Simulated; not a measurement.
`BB(C)[SiH2]F` + `[Cl][SbH2]` → `F[SiH2][SbH2]` + `BB(C)Cl`  (redistribution)

Isolated molecules relaxed with PBE0-D4/def2-TZVP; ΔE leaves out vibrations. CCSD(T)/CBS is the MP2 limit (def2-TZVPP, def2-QZVPP) plus CCSD(T) − MP2 in def2-TZVPP, frozen cores. DFT in def2-TZVPP. B3LYP here is the variant with VWN-RPA as its local correlation; programs differ in this. Elements past krypton have def2 core potentials. For Sb outer-core shells are correlated without core-valence functions, which leaves a few kJ/mol of doubt a bond. One conformer a species, not always the lowest.

CCSD(T)/CBS gives -18.2 kcal/mol.

Q: Another level gave -19.2 kcal/mol. Which?
A. MP2/def2-TZVPP
B. ωB97M-V/def2-TZVPP
C. B3LYP/def2-TZVPP
D. CCSD(T)/def2-TZVPP

A: D. CCSD(T)/def2-TZVPP -19.2, B3LYP -15.6, MP2/def2-TZVPP -21.3, ωB97M-V -17.3 kcal/mol.

Largest T1 diagnostic among the species: 0.013.

From PBE to PBE0 (25 % exact exchange), in def2-TZVPP and without D4, ΔE moves by −1.4 kcal/mol. In def2-TZVPP, CCSD(T) changes the Hartree–Fock value by −1.7 kcal/mol (the triples alone add −0.3 kcal/mol) and MP2 changes it by −3.8 kcal/mol.

CCSD(T)/CBS has its own doubt, a few kJ/mol and more with outer-core shells, so smaller differences from it don't rank the levels.

Wall times of runs on species here (4 to 12 atoms): PBE0-D4/def2-TZVPP single point (4 runs), 1.1 to 3.3 s each on 2 to 4 threads; PBE0-D4/def2-TZVP vibrational analysis (3 runs), 16 s to 2.2 min each on 2 threads. The processor was Arm Neoverse V1 (where recorded). Some hosts were shared, and the program was a development build.
